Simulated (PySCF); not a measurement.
Radial density of Md⁹⁵⁺ (mendelevium, charge +95)

UHF, [He] 2s2 2p2, high-spin 3P determinant. All numbers are calculated (PySCF 2.14, scalar relativity by spin-free X2C-1e, in an uncontracted even-tempered set (17 s from 91 bohr⁻², ratio 2.2; 13 p from 120 bohr⁻², ratio 2.2; 5 d from 430 bohr⁻², ratio 2.4; 5 f from 650 bohr⁻², ratio 2.4; 4 g from 970 bohr⁻², ratio 2.4)).

```tsv
r (bohr)	4πr²ρ (e/bohr)	4πr²(ρα − ρβ)
0.0157	78.97	18.4534
0.0264	74.62	36.8727
0.0444	79.82	36.8022
0.0746	24.17	11.0770
0.126	0.8242	0.4333
0.211	0.0009161	0.0006
```

Densities and radii are taken from the X2C orbitals without a picture-change correction, which distorts them close to the nucleus.

Spin-orbit coupling is strong in this species (close to jj coupling), so the high-spin LS determinant is a model state, not a physical level.
